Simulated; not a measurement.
Reactions of `O=C[O][SnH3]`.

Calculated with an electronic-structure code (gas phase, PBE0-D4/def2-TZVP geometries, no zero-point term in ΔE). CBS: MP2 limit from def2 TZ/QZ plus the TZ coupled-cluster correction, frozen cores. This one scheme is used for every species. Functionals use def2-TZVPP. def2 core potentials past Kr. For Br, Sn outer-core shells are correlated without core-valence functions, which leaves a few kJ/mol of doubt a bond. Scalar relativity is left out up to krypton. Each species was taken in one conformer, which may not be the lowest.

```json
{"reaction": "`O=C[O][SnH3]` + `N[SiH2]CBCl` → `ClB[CH2][SnH3]` + `N[SiH2]OC=O`", "CCSD(T)/CBS(def2) (kJ/mol)": "?"}
{"reaction": "`O=C[O][SnH3]` + `[AlH2][SH]` → `[AlH2][S][SnH3]` + `O=CO`", "CCSD(T)/CBS(def2) (kJ/mol)": "?"}
{"reaction": "`O=C[O][SnH3]` + `C[SiH2]F` → `C[SiH](F)[SnH3]` + `O=CO`", "CCSD(T)/CBS(def2) (kJ/mol)": "33"}
{"reaction": "`O=C[O][SnH3]` + `N=CBr` → `N=C(Br)C=O` + `[OH][SnH3]`", "CCSD(T)/CBS(def2) (kJ/mol)": "?"}
{"reaction": "`O=C[O][SnH3]` + `OC[SiH2]F` → `F[SiH2][SnH3]` + `O=COCO`", "CCSD(T)/CBS(def2) (kJ/mol)": "56"}
{"reaction": "`O=C[O][SnH3]` + `N=C=O` → `O=C=[N][SnH3]` + `O=CO`", "CCSD(T)/CBS(def2) (kJ/mol)": "0"}
{"reaction": "`O=C[O][SnH3]` + H₂S → `[SH][SnH3]` + `O=CO`", "CCSD(T)/CBS(def2) (kJ/mol)": "-10"}
{"reaction": "`O=C[O][SnH3]` + `N[SiH3]` → `[SiH3][NH][SnH3]` + `O=CO`", "CCSD(T)/CBS(def2) (kJ/mol)": "42"}
{"reaction": "`O=C[O][SnH3]` + `OC(F)(F)F` → `FC(F)(F)[O][SnH3]` + `O=CO`", "CCSD(T)/CBS(def2) (kJ/mol)": "6"}
{"reaction": "`O=C[O][SnH3]` + tert-butanol → `CC(C)(C)OC=O` + `[OH][SnH3]`", "CCSD(T)/CBS(def2) (kJ/mol)": "28"}
```

(1) Fill in the missing values. (Best estimate.)

Largest T1 diagnostic: 0.018, for `N=C=O`.

Answers

(1) The program gave: `O=C[O][SnH3]` + `N[SiH2]CBCl` → `ClB[CH2][SnH3]` + `N[SiH2]OC=O`: -45.7 kJ/mol; `O=C[O][SnH3]` + `[AlH2][SH]` → `[AlH2][S][SnH3]` + `O=CO`: -21.5 kJ/mol; `O=C[O][SnH3]` + `N=CBr` → `N=C(Br)C=O` + `[OH][SnH3]`: +60.9 kJ/mol.

Wall-clock times of runs on species here (3 to 17 atoms): PBE0-D4/def2-TZVPP single point (25 runs), 0.25 to 6 s each on 2 to 4 threads, plus one NVIDIA H100 GPU for one of the runs; PBE0-D4/def2-TZVP vibrational analysis (19 runs), 2.9 s to 4.2 min each on 2 to 4 threads. They ran on various AMD EPYC, Arm Neoverse and Intel Xeon processors (where recorded). Some hosts and some GPUs were shared with other jobs. The program was a development build.
